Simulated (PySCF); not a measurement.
HP$_{2}$, charge +1, singlet, geometry from GFN2-xTB; BHANDHLYP/def2-TZVP run with PySCF.

This input is right and runs as meant.

The PySCF input:
```python
from pyscf import gto, scf, dft

mol = gto.M(
    atom='''
P    -0.00000000   -0.00000000   -1.02596745
P     0.00000000    0.00000000    0.87502950
H     0.00000000    0.00000000    2.26406917
''',
    basis='def2-tzvp',
    charge=1,
    verbose=4,
)

mf = dft.RKS(mol)
mf.xc = 'bhandhlyp'
mf.kernel()
```

It converges to -682.93728 Eh.

Edit:
```diff
 mf = dft.RKS(mol)
-mf.xc = 'bhandhlyp'
+mf.xc = '0.5*HF + B88, LYP'
 mf.kernel()
```

### Question
What happens when this is run?

### Answer
The exchange weights add up to more than one. The run ends without an error, but with the wrong result: -705.81955 Eh against -682.93728 Eh for the correct input (-22.88 Eh). Signs: functional in use 0.5*HF + B88, LYP in place of bhandhlyp.

Edit:
```diff
 mf = dft.RKS(mol)
-mf.xc = 'bhandhlyp'
+mf = mf.define_xc_('0.5*HF + 0.5*B88, LYP', xctype='GGA')
 mf.kernel()
```

### Question
Predict the outcome of the edited job.

### Answer
The hybrid was given through define_xc_ with an HF term. The run ends without an error, but the exact-exchange term is dropped: -660.53480 Eh against -682.93728 Eh for the correct input.
